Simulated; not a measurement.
Ionisation ladder of platinum, from Pt XLV to Pt LXVI. Each ion is in the ground configuration listed by NIST, and IE = E(next ion) - E(this ion). Method: Dirac Kohn-Sham, relativistic LDA (MacDonald-Vosko exchange, VWN5 correlation), spin-unpolarised, spherical densities, finite nucleus; open shells fill j = l - 1/2 first; Fermi nuclear charge, rms radius 5.427 fm; computed with a radial shooting solver on a logarithmic mesh with Libxc functionals.

| species | configuration | E (hartree) | IE, Delta-SCF (eV) | -e(HOMO) (eV) | HOMO | IE, NIST (eV) | kind | error (eV) |
|---|---|---|---|---|---|---|---|---|
| Pt XLV | [Ar] 3d10 4s2 4p4 | -17095.5827 | 2290.9 | 2261.2 | 4p3/2 | 2291 | theory | -0.1 |
| Pt XLVI | [Ar] 3d10 4s2 4p3 | -17011.3926 | 2350.5 | 2320.7 | 4p3/2 | 2350 | theory | +0.5 |
| Pt XLVII | [Ar] 3d10 4s2 4p2 | -16925.0121 | 2543.2 | 2511.5 | 4p1/2 | 2536 | theory | +7.2 |
| Pt XLVIII | [Ar] 3d10 4s2 4p1 | -16831.5527 | 2606.5 | 2574.8 | 4p1/2 | 2603 | theory | +3.5 |
| Pt XLIX | [Ar] 3d10 4s2 | -16735.7655 | 2772.3 | 2741.4 | 4s1/2 | 2762 | theory | +10.3 |
| Pt L | [Ar] 3d10 4s1 | -16633.8853 | 2833.1 | 2803.1 | 4s1/2 | 2828 | semi-emp. | +5.3 |
| Pt LI | [Ar] 3d10 | -16529.7723 | 4704.4 | 4635.9 | 3d5/2 | 4715 | exp. | -10.6 |
| Pt LII | [Ar] 3d9 | -16356.8876 | 4842.4 | 4773.2 | 3d5/2 | 4839 | theory | +3.4 |
| Pt LIII | [Ar] 3d8 | -16178.9318 | 4981.9 | 4911.9 | 3d5/2 | 4980 | theory | +1.9 |
| Pt LIV | [Ar] 3d7 | -15995.8507 | 5122.8 | 5052.1 | 3d5/2 | 5128 | theory | -5.2 |
| Pt LV | [Ar] 3d6 | -15807.5910 | 5265.2 | 5193.7 | 3d5/2 | 5270 | theory | -4.8 |
| Pt LVI | [Ar] 3d5 | -15614.0999 | 5408.9 | 5336.8 | 3d5/2 | 5410 | theory | -1.1 |
| Pt LVII | [Ar] 3d4 | -15415.3256 | 5653.2 | 5578.6 | 3d3/2 | 5654 | theory | -0.8 |
| Pt LVIII | [Ar] 3d3 | -15207.5739 | 5803.3 | 5728.0 | 3d3/2 | 5800 | theory | +3.3 |
| Pt LIX | [Ar] 3d2 | -14994.3069 | 5954.8 | 5878.8 | 3d3/2 | 5959 | theory | -4.2 |
| Pt LX | [Ar] 3d1 | -14775.4735 | 6107.6 | 6030.9 | 3d3/2 | 6106 | theory | +1.6 |
| Pt LXI | [Ar] | -14551.0241 | 6517.1 | 6451.2 | 3p3/2 | 6517 | theory | +0.1 |
| Pt LXII | [Ne] 3s2 3p5 | -14311.5254 | 6649.2 | 6583.1 | 3p3/2 | 6646 | theory | +3.2 |
| Pt LXIII | [Ne] 3s2 3p4 | -14067.1710 | 6781.8 | 6715.5 | 3p3/2 | 6787 | theory | -5.2 |
| Pt LXIV | [Ne] 3s2 3p3 | -13817.9435 | 6914.8 | 6848.3 | 3p3/2 | 6918 | theory | -3.2 |
| Pt LXV | [Ne] 3s2 3p2 | -13563.8308 | 7523.0 | 7451.2 | 3p1/2 | 7512 | theory | +11.0 |
| Pt LXVI | [Ne] 3s2 3p1 | -13287.3657 | 7666.4 | 7594.7 | 3p1/2 | 7660 | theory | +6.4 |

Reference values: NIST Atomic Spectra Database (exp. = measured, semi-emp. = semi-empirical, theory = theoretical value adopted there). Errors are taken from the NIST values before rounding. The ionisation energy per charge of the ion left behind rises most, in proportion, at Pt LI ([Ar] 3d10), from 56.661 to 92.244 eV. Spin polarisation and multiplet splitting are left out, so open shells lie too high by an amount that depends on their filling.

Beside tabulated values, note that spin-unpolarised runs miss the spin-polarisation part of the exchange energy of open shells.

Timing: 23 timed runs behind this took 0.05 to 0.1 s of wall time each (median 0.07 s), on one thread (processor not recorded).
